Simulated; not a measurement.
A single point on C₂H₉GeInSZn, SMILES `C[S][InH][Zn][CH2][GeH3]`.

```yaml
crystal:
  periodic: [false, false, false]
  atoms:
    - {symbol: C, position_ang: [0.727616, -2.414192, 0.625579]}
    - {symbol: S, position_ang: [2.323132, -2.652262, -0.215993]}
    - {symbol: In, position_ang: [2.671223, -0.562512, -1.344325]}
    - {symbol: Zn, position_ang: [0.749642, 1.119680, -0.944256]}
    - {symbol: C, position_ang: [-0.803171, 2.236492, -0.512565]}
    - {symbol: Ge, position_ang: [-2.050011, 1.300723, 0.657442]}
    - {symbol: H, position_ang: [0.768096, -1.592365, 1.340509]}
    - {symbol: H, position_ang: [-0.080160, -2.241173, -0.085531]}
    - {symbol: H, position_ang: [0.509647, -3.331576, 1.173011]}
    - {symbol: H, position_ang: [4.160996, -0.591547, -2.216685]}
    - {symbol: H, position_ang: [-0.474384, 3.155284, -0.018154]}
    - {symbol: H, position_ang: [-1.324283, 2.520914, -1.431377]}
    - {symbol: H, position_ang: [-3.284063, 2.151672, 1.021487]}
    - {symbol: H, position_ang: [-2.547103, 0.005818, -0.019336]}
    - {symbol: H, position_ang: [-1.347168, 0.895043, 1.970185]}
basis:
  gaussian: {orbitals: def2-QZVPP}
correlation: {method: mp2, frozen_orbitals: {C: 1, Ge: 9, H: 0, In: 4, S: 5, Zn: 9}}
```

```sh
$ dft run in.yaml --threads 2 --pin off --events-out ev --progress --plain --max-ram 32768MiB --backend cuda --devices 0, --max-vram 18GiB
```

Shortened log:

```
Functional definition: HF
4487 factors; integrals over basis functions are off by at most 8.2e-4 eV
mean field evaluation 1: about -123018.4931 eV, gradient 4.1e1 eV
mean field evaluation 2: about -123018.7501 eV, gradient 4.1e1 eV
mean field evaluation 4: about -123023.8148 eV, gradient 5.7e0 eV
mean field evaluation 8: about -123023.9205 eV, gradient 8.0e-1 eV
mean field evaluation 16: about -123023.9220 eV, gradient 2.9e-6 eV
mean field -123023.92203169 eV, -4521.0457460551 hartree, gradient 2.9e-6 eV, S^2 0.000000; 0 other end points of the search recorded, 0 dependent functions left out
29 core orbitals not correlated: weight in the atoms' cores, before any rotation towards them, 1.000 or more for the frozen orbitals, at most 0.000 for the correlated occupied ones
reference -123023.92203169 eV, -4521.0457460551 hartree; 31, 31 occupied and 665, 665 virtual orbitals, 4487 factors
second order -57.72541505 eV of doubles, -0.00000000 eV of singles
Total energy: -123081.64744673 eV, -4523.1671159304 hartree
```

Hardware: 2 threads of an AMD EPYC 7R13 on a shared host and a share of an NVIDIA H100 80 GB. Wall time 23 s, peak host memory 1.3 GiB.
